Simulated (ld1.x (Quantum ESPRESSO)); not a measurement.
## Cutoff test, plutonium (Pu), PAW

| Property | Result |
| --- | --- |
| Element | Pu (Z = 94) |
| Generator | ld1.x (Quantum ESPRESSO) 7.5 |
| Type | PAW |
| Functional | LDA (PZ) |
| Relativity | scalar-relativistic |
| Frozen core | [Xe] 4f14 |
| Valence charge | 26 |
| Reference configuration | 5d10 5f5 6s2 6p6 6d1 7s2 7p0 |
| Partial waves | 6s (bound): rcut 1.80, rcutus 2.10 bohr; 7s (bound): rcut 1.80, rcutus 2.10 bohr; 6p (bound): rcut 2.40, rcutus 2.90 bohr; 7p (bound, empty): rcut 2.40, rcutus 2.90 bohr; 5d (bound): rcut 1.20, rcutus 1.55 bohr; 6d (bound): rcut 1.20, rcutus 1.55 bohr; 5f (bound): rcut 1.45, rcutus 1.55 bohr; 5f channel at 3.6 Ry: rcut 1.45, rcutus 1.55 bohr |
| Local potential | all-electron potential smoothed inside 2.85 bohr (lloc = -2) |
| Core correction | Bessel-smoothed model core, default radius (core density twice the valence density) |
| Augmentation charge | BESSEL, radius 1.35 bohr |

The pseudo-atom Hamiltonian at the reference potential is diagonalised in spherical Bessel functions j_l(qr) that vanish at 20 bohr, with q² up to the cutoff. All-electron valence levels (Ry): 6s -3.8388, 7s -0.3348, 6p -1.8245, 7p -0.0883, 5d -8.1003, 6d -0.1727, 5f -0.3884.

Problem. How do the lowest levels (Ry) of each channel move with the cutoff, and are there ghosts?

Solution.

| cutoff (Ry) | s #1 | s #2 | p #1 | p #2 | p #3 | d #1 | d #2 | f #1 | f #2 | Σ f·Δε (mRy) |
| --- | --- | --- | --- | --- | --- | --- | --- | --- | --- | --- |
| 8 | -3.8066 | -0.3224 | -1.8209 | -0.0722 | 0.0571 | -0.3540 | 0.0430 | 0.0978 | 0.2034 | 80188.1 |
| 15 | -3.8384 | -0.3339 | -1.8245 | -0.0878 | 0.0517 | -3.7088 | -0.0807 | 0.0975 | 0.1996 | 46442.9 |
| 25 | -3.8387 | -0.3352 | -1.8246 | -0.0883 | 0.0515 | -7.4095 | -0.1631 | -0.0465 | 0.0990 | 8628.5 |
| 40 | -3.8388 | -0.3352 | -1.8246 | -0.0883 | 0.0515 | -8.0870 | -0.1729 | -0.3358 | 0.0983 | 397.6 |
| 55 | -3.8388 | -0.3352 | -1.8246 | -0.0883 | 0.0515 | -8.0983 | -0.1730 | -0.3855 | 0.0982 | 36.0 |
| 80 | -3.8388 | -0.3352 | -1.8246 | -0.0883 | 0.0515 | -8.1001 | -0.1731 | -0.3878 | 0.0982 | 5.9 |
| 110 | -3.8388 | -0.3352 | -1.8246 | -0.0883 | 0.0515 | -8.1003 | -0.1731 | -0.3884 | 0.0982 | 1.6 |
| 160 | -3.8388 | -0.3352 | -1.8246 | -0.0883 | 0.0515 | -8.1003 | -0.1731 | -0.3885 | 0.0982 | 0.4 |
| 400 | -3.8388 | -0.3352 | -1.8246 | -0.0883 | 0.0515 | -8.1004 | -0.1731 | -0.3885 | 0.0982 | 0.0 |

Result: no extra level below or beside the all-electron valence levels (s, p, d, f tested); 10 mRy is reached at 80 Ry and 1 mRy at 120 Ry.

Test run stopped at test 4 of 9 (negative rho).

Cost: the calculation behind this took 5.3 s on one thread (processor not recorded).
